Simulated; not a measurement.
Consider the ligand exchange at a B–N bond: `BN([SiH3])[SiH2]Cl` + `CN[SiH2]F` → `BN(C)[SiH2]F` + `[SiH3]N[SiH2]Cl`.

Computed with an electronic-structure code on PBE0-D4/def2-TZVP structures; ΔE is electronic, products minus reactants. CCSD(T)/CBS adds triple-zeta CCSD(T) − MP2 to the extrapolated MP2 energy (def2 sets, frozen cores). Functionals use def2-TZVPP. B3LYP here is the variant with VWN-RPA as its local correlation; programs differ in this. Each species was taken in one conformer, which may not be the lowest.

```json
{"level": "PBE-D4", "ΔE (kJ/mol)": "-16.2", "difference from CCSD(T)/CBS": "-0.1"}
{"level": "r2SCAN-D4", "ΔE (kJ/mol)": "-17.3", "difference from CCSD(T)/CBS": "-1.2"}
{"level": "PBE0-D4", "ΔE (kJ/mol)": "-15.5", "difference from CCSD(T)/CBS": "0.6"}
{"level": "B3LYP-D4", "ΔE (kJ/mol)": "-15.3", "difference from CCSD(T)/CBS": "0.8"}
{"level": "ωB97X-V", "ΔE (kJ/mol)": "-15.3", "difference from CCSD(T)/CBS": "0.8"}
{"level": "ωB97M-V", "ΔE (kJ/mol)": "-15.5", "difference from CCSD(T)/CBS": "0.6"}
{"level": "PBE", "ΔE (kJ/mol)": "-17.8", "difference from CCSD(T)/CBS": "-1.7"}
{"level": "r2SCAN", "ΔE (kJ/mol)": "-17.7", "difference from CCSD(T)/CBS": "-1.6"}
{"level": "HF/def2-TZVPP", "ΔE (kJ/mol)": "-15.2", "difference from CCSD(T)/CBS": "0.9"}
{"level": "MP2/def2-TZVPP", "ΔE (kJ/mol)": "-16.0", "difference from CCSD(T)/CBS": "0.1"}
{"level": "SCS-MP2/def2-TZVPP", "ΔE (kJ/mol)": "-15.9", "difference from CCSD(T)/CBS": "0.2"}
{"level": "CCSD(T)/def2-TZVPP", "ΔE (kJ/mol)": "-16.3", "difference from CCSD(T)/CBS": "-0.2"}
{"level": "HF/def2-QZVPP", "ΔE (kJ/mol)": "-15.1", "difference from CCSD(T)/CBS": "1.0"}
{"level": "MP2/def2-QZVPP", "ΔE (kJ/mol)": "-15.8", "difference from CCSD(T)/CBS": "0.3"}
{"level": "HF/CBS(def2)", "ΔE (kJ/mol)": "-15.1", "difference from CCSD(T)/CBS": "1.0"}
{"level": "MP2/CBS(def2)", "ΔE (kJ/mol)": "-15.7", "difference from CCSD(T)/CBS": "0.4"}
{"level": "CCSD(T)/CBS", "ΔE (kJ/mol)": "-16.1", "difference from CCSD(T)/CBS": "0"}
```

Largest T1 diagnostic among the species: 0.012.

CCSD(T)/CBS has its own doubt, a few kJ/mol and more with outer-core shells, so smaller differences from it don't rank the levels.

Wall-clock times of runs on species here (10 to 12 atoms): PBE-D4/def2-TZVPP single point (4 runs), 2.5 to 3.2 s each; r2SCAN-D4/def2-TZVPP single point (4 runs), 3.9 to 5.5 s each; wB97X-V/def2-TZVPP single point (4 runs), 7 to 13 s each; wB97M-V/def2-TZVPP single point (4 runs), 9.5 to 13 s each; PBE0-D4/def2-TZVP relaxation (4 runs), 34 to 76 s each; PBE0-D4/def2-TZVP vibrational analysis (3 runs), 1.9 to 3.2 min each. They ran on 2 to 4 threads of various AMD EPYC and Arm Neoverse processors (where recorded). Some hosts were shared, so the times are rough. The program was a development build.
